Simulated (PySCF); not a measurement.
Family: adamantane-like sesquioxide and sesquichalcogenide cages. Isolated molecules, 0 K electronic values unless said otherwise. Each species was relaxed from one start; no search for lower structures was made at this level. Multiplicities of some members were assumed. In the def2 sets, heavy atoms carry core potentials.

The numbers are results of B3LYP-D3(BJ)/def2-SVP run with PySCF, not measurements. All candidates: neutral, multiplicity 1. B3LYP has the VWN-RPA correlation part, as in Gaussian. Delta-SCF ions had no search for a lower state. 

```yaml
vertical ionisation energy (Delta-SCF): 9.89 eV
HOMO: -7.90 eV
LUMO: -4.64 eV
```

Task: Say which member has these values.
(A) Bi4O6
(B) Sb4O6
(C) Ga4O6
(D) Sb4S6

Result: C, Ga4O6. The others give Bi4O6: 8.58 eV, -6.90 eV, -1.47 eV; Sb4O6: 9.02 eV, -7.28 eV, -1.67 eV; Sb4S6: 8.55 eV, -7.01 eV, -2.89 eV
